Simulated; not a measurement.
Spin states of [HfCl4]+, started from a rough parent molecule geometry. Each multiplicity (2, 4) was relaxed separately from this start (or a copy with other small noise):

```xyz
5

Hf     0.0342     0.0282    -0.0037
Cl     1.7630    -0.6089    -1.2051
Cl     0.6626     0.5023     2.0950
Cl    -1.0043     1.8073    -0.9000
Cl    -1.4555    -1.7289     0.0138
```

Charge 1. Energies are electronic, without zero-point terms. Only these multiplicities were tried. The multiplicity alone is fixed; the spatial state is the one that the search reached.

Which multiplicity is lowest with PBE0/def2-TZVP with def2 ECPs (unrestricted), and by how much?

Doublet < quartet. The doublet lies lowest; the quartet follows 87.2 kcal/mol above it.

```json
[
 {"state": "doublet", "ΔE (kcal/mol)": "0.0", "<S²>": "0.76", "point group": "C2v", "bonding": "same bonds, four-coordinate with largest angles of 116° and 116°, with a short Cl···Cl contact of 2.75 Å", "Hessian": "minimum"},
 {"state": "quartet", "ΔE (kcal/mol)": "87.2", "<S²>": "3.76", "point group": "C2v", "bonding": "same bonds, four-coordinate with largest angles of 164° and 164°, with two short Cl···Cl contacts of 2.67 Å", "Hessian": "very flat minimum (lowest mode 19 cm⁻¹; its symmetry is not resolved)"}
]
```

- doublet: distances Hf1–Cl2 2.271 Å, Hf1–Cl3 2.271 Å, Hf1–Cl4 2.404 Å, Hf1–Cl5 2.404 Å; angles at Hf1 70, 115, 116, 116, 116, 116°.
- quartet: distances Hf1–Cl2 2.433 Å, Hf1–Cl3 2.424 Å, Hf1–Cl4 2.433 Å, Hf1–Cl5 2.424 Å; angles at Hf1 67, 67, 98, 129, 164, 164°.

Spin–orbit coupling is left out, which matters for heavy atoms.
